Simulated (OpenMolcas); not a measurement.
What dynamic correlation does to the levels of Rn5+

```json
{"Program": "OpenMolcas", "Basis": "ANO-RCC-VQZP [9s8p6d4f3g]", "Scalar Hamiltonian": "DKH2, point nucleus", "Active space": "3 electrons in 9 orbitals (RAS2 6s 6p; RAS3 6d, at most 2 electrons)", "State averaging": "2S+1 = 4 odd, 1 root; 2S+1 = 2 odd, 11 roots; 2S+1 = 4 even, 3 roots; 2S+1 = 2 even, 9 roots", "Spin-orbit coupling": "state interaction with AMFI integrals over the reference wave functions, term energies averaged over their components"}
```

Methods on the same reference wave functions:
A. RASSCF
B. SS-RASPT2, IPEA 0.25 Eh, imaginary shift 0.1 Eh (closed shells correlated: 5d)
C. MS-RASPT2, IPEA 0.25 Eh, imaginary shift 0.1 Eh (closed shells correlated: 5d)

Energies in eV above 6s2 6p 2P* 1/2.

```tsv
Level	A	B	C
6s2 6p 2P* 1/2	0.0000	0.0000	0.0000
6s2 6p 2P* 3/2	4.6585	4.659	4.676
6s 6p2 4P 1/2	12.8657	13.716	13.749
6s 6p2 4P 3/2	15.7332	16.817	16.850
6s 6p2 4P 5/2 [58 %]	17.2108	18.100	18.133
6s 6p2 2D 3/2	19.2820	19.589	19.623
```

Between B and C the level of the table that moves most is 6s 6p2 2D 3/2, by 270 cm-1 (lowest in B, highest in C). Moves below CASPT2's spread within the term are not significant.

The lowest spin-free term lies below A's lowest term by 0.461 hartree in B, 0.462 hartree in C.

Term energies are means over components that CASPT2 splits; among the terms shown or strongly mixed into the levels shown the widest spread is 30 cm-1 (6s 6p2 2D, C). The run also gave levels led by 6s 6p 6d, which use shells meant for correlation; these and all levels above them are left out. Spin-orbit splittings of 6p shells tend to come out small when the coupling is added on scalar orbitals. Some terms mix strongly with configurations of 6d, whose occupation reaches 0.23 (6s 6p2 2D). Only configurations of the active space appear. Levels that lie high or do not pair safely by name in every column are left out.

A share in square brackets marks a mixed level and gives the weight of the term that names it, the lowest over the columns. * marks odd parity.

Of two timed runs behind this, the shorter took 20 s of wall time and the longer 28 s, on one thread (processor not recorded).
